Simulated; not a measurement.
`[SiH3]/C=C\[SiH2]Cl` + `C=N` → `C=N[SiH2]Cl` + `C=C[SiH3]`  (ligand exchange at the Si–C bond)

Calculated with an electronic-structure code (gas phase, PBE0-D4/def2-TZVP geometries, no zero-point term in ΔE). CCSD(T)/CBS is the MP2 limit (def2-TZVPP, def2-QZVPP) plus CCSD(T) − MP2 in def2-TZVPP, frozen cores. This one scheme is used for every species. DFT in def2-TZVPP. Each species was taken in one conformer, which may not be the lowest.

`[SiH3]/C=C\[SiH2]Cl`:

```xyz
12

Si   -1.195    1.024    0.955
C    -0.669   -0.756    0.741
C     0.310   -1.216   -0.047
Si    1.434   -0.204   -1.135
Cl    0.372    0.630   -2.692
H    -0.257    1.933    0.250
H    -1.217    1.355    2.405
H    -2.567    1.207    0.414
H    -1.239   -1.489    1.314
H     0.480   -2.293   -0.075
H     2.090    0.905   -0.404
H     2.459   -1.096   -1.727
```

`C=N`:

```xyz
5

C     0.167   -0.284   -0.208
N     0.059    0.433    0.822
H    -0.469   -0.204   -1.098
H     0.945   -1.049   -0.238
H    -0.703    1.105    0.722
```

`C=N[SiH2]Cl`:

Z-matrix (Å, degrees):
```
Si
N 1 1.722
Cl 1 2.066 2 113.1
H 1 1.478 2 108.1 3 119.3
H 1 1.478 2 108.1 3 -119.3
C 2 1.257 1 127.9 3 -0.0
H 6 1.099 2 123.8 1 -0.0
H 6 1.096 2 120.1 1 180.0
```

`C=C[SiH3]`:

Z-matrix (Å, degrees):
```
Si
C 1 1.859
H 1 1.488 2 110.8
H 1 1.487 2 109.0 3 -120.3
H 1 1.488 2 110.8 3 119.3
C 2 1.330 1 123.1 3 120.2
H 2 1.089 1 118.8 3 -59.8
H 6 1.087 2 122.2 1 -180.0
H 6 1.087 2 121.7 1 0.0
```

```csv
species,ωB97X-V energy (Eh)
`[SiH3]/C=C\[SiH2]Cl`,-1119.50882
`C=N`,-94.63501
`C=N[SiH2]Cl`,-844.91690
`C=C[SiH3]`,-369.24856
```

Work out ΔE.

ΔE = (-844.91690) + (-369.24856) − (-1119.50882) − (-94.63501) = -0.02163 Eh = -56.8 kJ/mol. CCSD(T)/CBS gives -55.3 kJ/mol.

Largest T1 diagnostic among the species: 0.012.

In def2-TZVPP, CCSD(T) changes the Hartree–Fock value by +18.2 kJ/mol (the triples alone add +2.1 kJ/mol) and MP2 changes it by +15.1 kJ/mol. The D4 term adds +7.4 kJ/mol with B3LYP and +4.4 kJ/mol with PBE0; it sums over pairs of atoms, weighted by their polarisabilities, and B3LYP, whose exchange is more repulsive, gets the larger term.

B3LYP here is the variant with VWN-RPA as its local correlation; programs differ in this.

Wall times of runs on species here (5 to 12 atoms): PBE0-D4/def2-TZVPP single point (4 runs), 0.8 to 3.7 s each on 2 to 4 threads; wB97X-V/def2-TZVPP single point (4 runs), 3 to 9.5 s each on 2 to 4 threads; MP2/def2-QZVPP single point (3 runs), 12 to 28 s each on 2 to 4 threads; PBE0-D4/def2-TZVP relaxation (4 runs), 8.5 to 64 s each on 2 to 4 threads; CCSD(T)/def2-TZVPP single point (4 runs), 2.5 s to 2.9 min each on 2 to 4 threads; PBE0-D4/def2-TZVP vibrational analysis (3 runs), 11 s to 2 min each on 2 threads. They ran on Arm Neoverse V1 or Arm Neoverse V2 (where recorded). Some hosts were shared with other jobs. The program was a development build.
